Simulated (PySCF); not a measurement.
Compound: Ga(OMe2)Cl3, C₂H₆Cl₃GaO.
Structure used (PBE0-D3(BJ)/def2-SVP), in Å, numbered top down from 1:
```
atom  x, y, z in Å
Ga1    0.2100   -0.3532   -1.8304
O2     0.1700   -0.2926    0.2079
C3    -1.0946   -0.5161    0.8278
C4     0.9537    0.7231    0.8295
H5    -1.5633   -1.3555    0.3006
H6    -1.7242    0.3835    0.7421
H7    -0.9338   -0.7761    1.8841
H8     0.4432    1.6962    0.7549
H9     1.1190    0.4529    1.8826
H10    1.9106    0.7575    0.2954
Cl11   2.3301   -0.2924   -2.2021
Cl12  -0.8945    1.4651   -2.1889
Cl13  -0.8459   -2.1922   -2.1917
```

Computed, not measured: PySCF, TDDFT CAM-B3LYP/def2-SVPD, vertical, gas phase, core orbitals frozen in the response. The CAM-B3LYP/def2-SVPD calculation is non-relativistic and has no spin–orbit coupling, an omission that weighs most on gallium.

Ground-to-excited transition dipoles (e·a0, same axes as the geometry; the sign carries no meaning), for the states with f of 0.002 or more among the lowest 10:

```tsv
state	E (hartree)	μx	μy	μz
S2	0.2579	0.294	0.132	0.002
S3	0.2581	0.158	-0.348	-0.029
S4	0.2641	-0.203	0.663	-0.058
S5	0.2651	-0.694	-0.216	-0.012
S6	0.2742	-0.031	0.049	0.725
S7	0.3003	0.182	-0.297	0.002
S10	0.3166	0.134	0.052	-0.017
```

Task: What oscillator strength does each state have?

Result: f = (2/3) ΔE |μ|² with ΔE in hartree (27.2114 eV).

```tsv
state	|μ|² (au)	|μ| (D)	f
S2	0.104	0.82	0.018
S3	0.147	0.98	0.025
S4	0.485	1.77	0.085
S5	0.529	1.85	0.093
S6	0.529	1.85	0.097
S7	0.121	0.88	0.024
S10	0.021	0.37	0.004
```

Task: Which bond between heavy atoms lies closest to the direction of the S6 transition dipole?

Result: Ga1–O2, at 3° from it; next O2–C3 and O2–C4 at 63°.

Task: What angle do the transition dipoles of S5 and S6 make?

Result: |cos θ| = |μa·μb| / (|μa| |μb|) = 0.00, so θ ≈ 90° (taken between 0 and 90°, since the signs are arbitrary).

Task: What peak molar absorption coefficient would the strongest computed level give as a lone Gaussian band 0.3 eV wide at half height?

Result: ε(max) = 2.175×10⁸ f / FWHM, with the width in cm⁻¹. S6: 2.175×10⁸ × 0.0968 / 2420 ≈ 8700 L mol⁻¹ cm⁻¹.

The vertical ionisation energy (ΔSCF) is 11.04 eV, 2.42 eV above S10.

On one thread of an Arm Neoverse V1, shared host with 32 logical CPUs at a one-minute load of 16, this took 7.0 min wall (with the writing of density and orbital grids) and 1.4 GiB of memory at its peak.
